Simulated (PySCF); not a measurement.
A species of formula C8H7NO has this rotational fingerprint, computed with PBE0/pcSseg-1 in PySCF (dipole) on a GFN2-xTB geometry, gas phase:

```
Rotational constants : A = 2341, B = 829.8, C = 614.9 MHz
Dipole components    : |μa| = 0.93 D, |μb| = 4.04 D, |μc| = 0.00 D
Inertial defect      : -3.16 u·Å²
κ                    : -0.75
```

Problem. Which candidate fits, each taken in the one conformer that was computed?
A. `[OH:1][c:2]1[cH:3][cH:4][n:5]2[cH:6][cH:7][cH:8][c:9]2[cH:10]1` with H–O1–C2–C3 180°
B. `[CH:1]#[C:2]/[CH:3]=[C:4](\[C:5]#[CH:6])[NH:7][C:8]([CH3:9])=[O:10]` with C3–C4–N7–C8 0°, C4–N7–C8–C9 180°
C. `Cc1ccc2oncc2c1`
D. `[cH:1]1[cH:2][o:3][c:4](-[n:5]2[cH:6][cH:7][cH:8][cH:9]2)[cH:10]1` with O3–C4–N5–C6 0°
E. `C#Cc1cc[n+]([O-])c(C)c1`

Solution. B. It is C#C/C=C(\C#C)NC(C)=O, an asymmetric top, point group Cs. The candidates at the same level (rigid rotor, commonest isotopes):

```json
{"SMILES": "C#Cc1cc[n+]([O-])c(C)c1", "A (MHz)": "3234", "B (MHz)": "918.4", "C (MHz)": "718.4", "μa (D)": "2.70", "μb (D)": "0.92", "μc (D)": "0.00", "Δ (u·Å²)": "-3.08", "point group": "Cs", "rotor": "asymmetric top"}
{"SMILES": "Cc1ccc2oncc2c1", "A (MHz)": "3617", "B (MHz)": "1048", "C (MHz)": "816.8", "μa (D)": "3.55", "μb (D)": "0.88", "μc (D)": "0.00", "Δ (u·Å²)": "-3.12", "point group": "Cs", "rotor": "asymmetric top"}
{"SMILES": "C#C/C=C(\\C#C)NC(C)=O", "A (MHz)": "2341", "B (MHz)": "829.8", "C (MHz)": "614.9", "μa (D)": "0.93", "μb (D)": "4.04", "μc (D)": "0.00", "Δ (u·Å²)": "-3.16", "point group": "Cs", "rotor": "asymmetric top"}
{"SMILES": "c1coc(-n2cccc2)c1", "A (MHz)": "4673", "B (MHz)": "916.7", "C (MHz)": "766.4", "μa (D)": "1.29", "μb (D)": "0.51", "μc (D)": "0.00", "Δ (u·Å²)": "0.00", "point group": "Cs", "rotor": "near-prolate asymmetric top"}
{"SMILES": "Oc1ccn2cccc2c1", "A (MHz)": "3630", "B (MHz)": "1077", "C (MHz)": "830.9", "μa (D)": "0.53", "μb (D)": "0.02", "μc (D)": "0.00", "Δ (u·Å²)": "0.00", "point group": "Cs", "rotor": "asymmetric top"}
```

`Cc1ccc2oncc2c1` has A 55 % too high; `C#Cc1cc[n+]([O-])c(C)c1` has A 38 % too high; `Oc1ccn2cccc2c1` has A 55 % too high; `c1coc(-n2cccc2)c1` has A 100 % too high. In the right answer the mirror of this Cs structure is the ab plane, so μc vanishes by symmetry. No structure here is proved a minimum.

Timing: 5 timed runs behind this (PBE0/pcSseg-1 NMR shielding; inputs of 17 atoms) took 60 s to 2.9 min of wall time each (median 70 s), on one thread of various AMD EPYC, Arm Neoverse and Intel Xeon processors (where recorded). Some hosts were shared with other jobs, which can slow a run.
